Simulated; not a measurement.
The francium ion Fr25+, configuration [Kr] 4d10 4f14 5s2 (the NIST ground configuration).

Method: non-relativistic Kohn-Sham, PBE, spin-polarised, spherical densities, point nucleus; relativity is left out, which matters for an element this heavy; computed with a radial shooting solver on a logarithmic mesh with Libxc functionals.

Energy parts (Ry):
part                        energy
total                  -44454.6379
kinetic                 44447.0481
electron-nucleus      -102624.5835
Hartree                 14471.4474
exchange-correlation     -748.5499

Orbitals (lengths in bohr, moments of r in powers of bohr; r(90%) holds 90 % of the orbital's charge):
orbital  occ.  eigenvalue (Ry)  r(90%)
1s          2        -6618.504  0.0309
2s          2        -1171.032   0.112
2p          6        -1132.268  0.0992
3s          2        -321.8448   0.265
3p          6        -303.1361   0.257
3d         10        -268.2544   0.232
4s          2        -110.2198   0.555
4p          6        -101.7453   0.561
4d         10        -86.02465   0.571
4f         14        -64.43960   0.579
5s          2        -52.48529    1.04
5p          0        -48.94215    1.07
6s          0        -31.21025    1.69

The highest occupied level is 5s at -714.10 eV. Virial ratio -V/T = 2.00017. The density falls to 0.001 e/bohr^3 at r = 1.53 bohr.

Timing: the calculation behind this needed 0.21 s (wall time) on one thread (processor not recorded).
